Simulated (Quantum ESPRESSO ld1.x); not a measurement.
Species: Np85+. Configuration: [He] 2s2 2p4. Calculated with ld1.x of Quantum ESPRESSO 7.5: Dirac Kohn-Sham, LDA (Slater exchange, Perdew-Zunger correlation), spin-unpolarised, spherical densities, point nucleus; open shells are shared between the two j in proportion to 2j + 1.

Unscreened Slater integrals over Kohn-Sham orbitals (hartree). Large and small components are both included.

\begin{tabular}{lr}
integral & value \\ \hline
F0(2p3/2,2p3/2) & 16.968 \\
F2(2p3/2,2p3/2) & 8.0756 \\
F0(2p3/2,2p1/2) & 18.581 \\
G2(2p3/2,2p1/2) & 7.6107 \\
F0(2p3/2,2s1/2) & 16.698 \\
G1(2p3/2,2s1/2) & 9.4434 \\
F0(2p3/2,1s1/2) & 23.131 \\
G1(2p3/2,1s1/2) & 3.7331 \\
F0(2p1/2,2p1/2) & 20.969 \\
F0(2p1/2,2s1/2) & 18.302 \\
G1(2p1/2,2s1/2) & 8.9348 \\
F0(2p1/2,1s1/2) & 29.535 \\
G1(2p1/2,1s1/2) & 4.6597 \\
F0(2s1/2,2s1/2) & 16.743 \\
F0(2s1/2,1s1/2) & 24.694 \\
G0(2s1/2,1s1/2) & 3.3499 \\
F0(1s1/2,1s1/2) & 71.768 \\
\end{tabular}

The run behind this took 0.57 s on one thread (processor not recorded).
